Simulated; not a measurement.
Reaction (cleavage of the Si–Si bond): `C[SiH2][SiH](C)Cl` + `BO` → `BO[SiH2]C` + `C[SiH2]Cl`

Computed with an electronic-structure code on PBE0-D4/def2-TZVP structures; ΔE is electronic, products minus reactants. CCSD(T)/CBS adds triple-zeta CCSD(T) − MP2 to the extrapolated MP2 energy (def2 sets, frozen cores). This one scheme is used for every species. Functionals use def2-TZVPP. Each species was taken in one conformer, which may not be the lowest.

```tsv
level	ΔE (kJ/mol)
ωB97X-V	-89.6
HF/def2-TZVPP	-122.3
CCSD/def2-TZVPP	-96.1
HF/def2-QZVPP	-124.8
```

(1) What does CCSD(T)/CBS give? (Estimate.)

Largest T1 diagnostic among the species: 0.014.

Results:

(1) Computed: -91.5 kJ/mol. The listed levels differ from it by 1.9, -30.8, -4.6, -33.3 kJ/mol.

In def2-TZVPP, CCSD(T) changes the Hartree–Fock value by +30.8 kJ/mol (the triples alone add +4.6 kJ/mol) and MP2 changes it by +25.5 kJ/mol. The D4 term adds +7.3 kJ/mol with B3LYP and +4.5 kJ/mol with PBE0; it sums over pairs of atoms, weighted by their polarisabilities, and B3LYP, whose exchange is more repulsive, gets the larger term.

B3LYP here is the variant with VWN-RPA as its local correlation; programs differ in this.

CCSD(T)/CBS has its own doubt, a few kJ/mol and more with outer-core shells, so smaller differences from it don't rank the levels.

Wall-clock times of runs on species here (5 to 14 atoms): PBE0-D4/def2-TZVPP single point (4 runs), 0.65 to 3.1 s each on 2 threads, plus one NVIDIA H100 GPU for one of the runs; PBE0-D4/def2-TZVP vibrational analysis (3 runs), 13 to 74 s each on 2 threads. They ran on AMD EPYC 7R13 or AMD EPYC 9R45 (where recorded). Some hosts and some GPUs were shared with other jobs. The program was a development build.
